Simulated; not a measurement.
## Nudged elastic band run: Cl2H2HfO2

Input:

```yaml
crystal:
  periodic: [false, false, false]
  atoms:
    - { symbol: Hf, position_ang: [-0.046422, 0.013007, 0.411708] }
    - { symbol: O, position_ang: [1.523123, -0.570354, -0.487417] }
    - { symbol: O, position_ang: [-1.377572, 0.530843, -0.842392] }
    - { symbol: H, position_ang: [-1.97402, 0.764498, -1.551303] }
    - { symbol: Cl, position_ang: [0.493573, 1.871612, 1.769978] }
    - { symbol: Cl, position_ang: [-0.881267, -1.765954, 1.726709] }
    - { symbol: H, position_ang: [2.262585, -0.843653, -1.027183] }
basis:
  gaussian: { orbitals: def2-SVP }
hamiltonian:
  xc: pbe0
  dispersion: d4
neb:
  order_check: false
  images: 3
  f_tol: 0.05
  max_iterations: 60
  climbing: false
  final_atoms:
    - { symbol: Hf, position_ang: [-0.46216173, 0.15225283, 0.75140501] }
    - { symbol: O, position_ang: [0.69411565, -0.26227886, -1.09137193] }
    - { symbol: O, position_ang: [-1.84465984, 0.69198069, -0.19317321] }
    - { symbol: H, position_ang: [0.22717124, -0.0564117, -1.91396495] }
    - { symbol: Cl, position_ang: [0.64934949, 1.94909544, 1.87582919] }
    - { symbol: Cl, position_ang: [-0.85823593, -1.9287959, 1.86497987] }
    - { symbol: H, position_ang: [1.59442113, -0.5458435, -1.29360398] }
  initial_path:
    images:
      - { positions_ang: [[-0.046422, 0.013007, 0.411708], [1.523123, -0.570354, -0.487417], [-1.377572, 0.530843, -0.842392], [-1.97402, 0.764498, -1.551303], [0.493573, 1.871612, 1.769978], [-0.881267, -1.765954, 1.726709], [2.262585, -0.843653, -1.027183]] }
      - { positions_ang: [[-0.19209702, -0.15287293, 0.61934022], [1.31478373, -0.50586731, -0.91758902], [-1.26951152, 0.38400676, -0.74514103], [-1.03774703, 0.37085822, -1.43352042], [0.58509086, 1.68144447, 1.74829512], [-1.34242752, -1.53450031, 1.9909815], [1.94190851, -0.2430699, -1.26226636]] }
      - { positions_ang: [[-0.33777204, -0.31875287, 0.82697245], [1.10644445, -0.44138062, -1.34776105], [-1.16145104, 0.23717053, -0.64789007], [-0.10147406, -0.02278156, -1.31573783], [0.67660871, 1.49127693, 1.72661223], [-1.80358804, -1.30304661, 2.255254], [1.62123202, 0.35751319, -1.49734973]] }
      - { positions_ang: [[-0.39996689, -0.08325002, 0.78918873], [0.90028005, -0.35182974, -1.21956649], [-1.50305544, 0.46457561, -0.42053164], [0.06284859, -0.03959663, -1.61485139], [0.6629791, 1.72018618, 1.80122071], [-1.33091198, -1.61592126, 2.06011693], [1.60782657, -0.09416515, -1.39547685]] }
      - { positions_ang: [[-0.46216173, 0.15225283, 0.75140501], [0.69411565, -0.26227886, -1.09137193], [-1.84465984, 0.69198069, -0.19317321], [0.22717124, -0.0564117, -1.91396495], [0.64934949, 1.94909544, 1.87582919], [-0.85823593, -1.9287959, 1.86497987], [1.59442113, -0.5458435, -1.29360398]] }
```

Launched with:

```bash
$ dft run input.yaml --threads 2 --pin off --max-ram 3072MiB --backend cpu --events-out ev --progress --plain --runs-dir out
```

Output, in part (warnings, iteration lines, the closing report on the highest movable image, with atoms numbered from 0):

```
NEB end point (image 0): max|allowed force component| = 1.963e-3 eV/Å (the criterion of neb.relax_end_points is 1.000e-2)
NEB end point (image 4): max|allowed force component| = 7.034e-3 eV/Å (the criterion of neb.relax_end_points is 1.000e-2)
NEB iter   1: max|band force component| = 2.992e1 eV/Å  barrier→ = 5.9680 eV  barrier← = 4.1718 eV  Δτ_max = 0.2000 Å  (141 SCF iters)
NEB iter   2: max|band force component| = 1.567e0 eV/Å  barrier→ = 2.8422 eV  barrier← = 1.0460 eV  Δτ_max = 0.1991 Å  (108 SCF iters)
NEB iter   3: max|band force component| = 2.804e0 eV/Å  barrier→ = 2.7444 eV  barrier← = 0.9482 eV  Δτ_max = 0.1010 Å  (116 SCF iters)
NEB iter   4: max|band force component| = 3.937e0 eV/Å  barrier→ = 2.5764 eV  barrier← = 0.7803 eV  Δτ_max = 0.0503 Å  (105 SCF iters)
NEB iter   5: max|band force component| = 2.478e0 eV/Å  barrier→ = 2.3006 eV  barrier← = 0.5045 eV  Δτ_max = 0.0982 Å  (97 SCF iters)
NEB iter   6: max|band force component| = 1.346e0 eV/Å  barrier→ = 1.9562 eV  barrier← = 0.1600 eV  Δτ_max = 0.2000 Å  (94 SCF iters)
NEB iter   7: max|band force component| = 1.877e0 eV/Å  barrier→ = 1.8970 eV  barrier← = 0.1008 eV  Δτ_max = 0.0981 Å  (98 SCF iters)
NEB iter   8: max|band force component| = 7.591e-1 eV/Å  barrier→ = 1.8891 eV  barrier← = 0.0929 eV  Δτ_max = 0.1964 Å  (94 SCF iters)
NEB iter   9: max|band force component| = 1.432e0 eV/Å  barrier→ = 1.8719 eV  barrier← = 0.0757 eV  Δτ_max = 0.0989 Å  (99 SCF iters)
NEB iter  10: max|band force component| = 8.644e-1 eV/Å  barrier→ = 1.8667 eV  barrier← = 0.0705 eV  Δτ_max = 0.1003 Å  (93 SCF iters)
NEB iter  11: max|band force component| = 4.801e-1 eV/Å  barrier→ = 1.8816 eV  barrier← = 0.0855 eV  Δτ_max = 0.0683 Å  (101 SCF iters)
NEB iter  12: max|band force component| = 1.215e-1 eV/Å  barrier→ = 1.8596 eV  barrier← = 0.0634 eV  Δτ_max = 0.1006 Å  (97 SCF iters)
NEB iter  13: max|band force component| = 3.893e-1 eV/Å  barrier→ = 1.8700 eV  barrier← = 0.0738 eV  Δτ_max = 0.0498 Å  (94 SCF iters)
NEB iter  14: max|band force component| = 9.870e-2 eV/Å  barrier→ = 1.8582 eV  barrier← = 0.0621 eV  Δτ_max = 0.0317 Å  (97 SCF iters)
NEB iter  15: max|band force component| = 1.702e-1 eV/Å  barrier→ = 1.8583 eV  barrier← = 0.0622 eV  Δτ_max = 0.0158 Å  (98 SCF iters)
NEB iter  16: max|band force component| = 2.566e-1 eV/Å  barrier→ = 1.8584 eV  barrier← = 0.0623 eV  Δτ_max = 0.0070 Å  (102 SCF iters)
NEB iter  17: max|band force component| = 2.277e-2 eV/Å  barrier→ = 1.8579 eV  barrier← = 0.0618 eV  Δτ_max = 0.0000 Å  (182 SCF iters)
Total energy: -30461.20186438 eV, -1119.4285211719 hartree
Atom 0 at    -0.552590    -0.035098     0.701623 Å, force    -0.011304     0.026961     0.006979 eV/Å
Atom 1 at     0.806977    -0.408645    -1.035791 Å, force    -0.016716    -0.005379     0.015148 eV/Å
Atom 2 at    -1.809472     0.588532    -0.358275 Å, force    -0.014986     0.019366     0.029554 eV/Å
Atom 3 at     0.319464    -0.179194    -1.842605 Å, force     0.038268     0.006090    -0.030550 eV/Å
Atom 4 at     0.997175     1.656772     1.420879 Å, force    -0.037185     0.033986     0.041097 eV/Å
Atom 5 at    -1.326429    -1.819624     2.097308 Å, force     0.034639    -0.004700    -0.023573 eV/Å
Atom 6 at     1.564876     0.197256    -0.983041 Å, force     0.007284    -0.076325    -0.038654 eV/Å
Dipole moment:     0.909120    -0.181410    -0.790747 e Å
```

It converged. Neighbouring images differ by up to 1.5 eV, so the band resolves the path poorly. No image climbed, so the highest image needn't sit at the top of the path. So few images can step over the top or miss a turn of the path. The orbitals stay closed-shell, which can raise the energy where a bond breaks towards radicals; this wasn't checked here.

Final band (atoms are numbered from 1 in the order of the input):

```csv
image,path coordinate (Å),energy (eV),O3–H4 (Å),O2–H4 (Å)
0,0.00,0.00,0.96,3.89
1,1.19,0.24,0.96,2.89
2,2.39,1.69,1.14,1.62
3,3.58,1.86,2.71,0.97
4,4.77,1.80,2.80,0.97
```

Time of the run: 2.6 min on 2 threads of Arm Neoverse V2, with other jobs on the host, peak memory 0.25 GiB.
